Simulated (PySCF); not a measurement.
This PySCF input asks for the NMR shieldings of SMILES C#[C][Al]([Br])[O]C(C)C, C5H8AlBrO; the geometry comes from GFN2-xTB.

```python
import basis_set_exchange as bse
import numpy as np
from pyscf import gto, dft
from pyscf.prop import nmr

atoms = """
C     4.199273   -0.899539    0.278932
C     3.225817   -0.185482    0.229993
Al    1.710937    1.014557    0.169868
Br    2.076537    3.212688    0.509438
O     0.189585    0.495748   -0.138568
C    -1.098408   -0.033955   -0.295857
C    -2.127842    0.963533    0.227242
C    -1.195582   -1.371504    0.430730
H     5.043347   -1.530389    0.316978
H    -1.259828   -0.193883   -1.371522
H    -3.132625    0.578322    0.077088
H    -1.966279    1.136177    1.289821
H    -2.027759    1.911377   -0.297348
H    -1.043904   -1.222188    1.498084
H    -0.427873   -2.048892    0.063000
H    -2.172995   -1.817626    0.268195
"""
names = dict.fromkeys(["C", "Al", "Br", "O", "H"], "pcSseg-1")
basis = {el: gto.basis.parse(bse.get_basis(n, elements=[el], fmt="nwchem")) for el, n in names.items()}
mol = gto.M(atom=atoms, basis=basis, charge=0, verbose=0)
mf = dft.RKS(mol, xc="PBE0")
mf.grids.level = 2
mf.grids.alignment = dft.numint.BLKSIZE   # the property module wants whole blocks of grid points
mf.conv_tol = 1e-9
mf.kernel()

calc = nmr.RKS(mf)   # GIAO
C = mf.mo_coeff
Co = C[:, mf.mo_occ > 0]
resp = mf.gen_response(singlet=True, hermi=2)
def vind(x):   # induced exchange potential for any number of trial vectors
    d = np.einsum("pi,xij,qj->xpq", C, 2 * x.reshape(-1, C.shape[1], Co.shape[1]), Co, optimize=True)
    return np.einsum("xpq,pi,qj->xij", resp(d - d.transpose(0, 2, 1)), C, Co, optimize=True).ravel()
mo1, _ = nmr.rhf.solve_mo1(calc, with_cphf=vind)
sigma = calc.kernel(mo1)
for i, s in enumerate(sigma):   # ppm
    print("%2d %-2s %9.2f" % (i, mol.atom_pure_symbol(i), np.trace(s) / 3))
```

Problem. What are the results?

Solution. 
```
 0 C      84.00
 1 C      95.95
 2 Al    463.02
 3 Br   2681.10
 4 O     232.05
 5 C     114.06
 6 C     157.85
 7 C     157.23
 8 H      30.09
 9 H      27.13
10 H      30.66
11 H      30.57
12 H      29.96
13 H      30.62
14 H      29.98
15 H      30.60
```

These numbers come from an equivalent density-fitted implementation of the same equations, which agrees with the script to about 0.01 ppm for H and up to a few tenths of a ppm for heavy atoms, so last digits may differ.

Relativistic effects, spin–orbit coupling among them, are left out; they matter for Br and for the light atoms bonded to it.

Size and cost of the density-fitted run: 207 basis functions, 75 s wall time on 1 thread of an Arm Neoverse N1, shared host; peak memory 1 GiB.
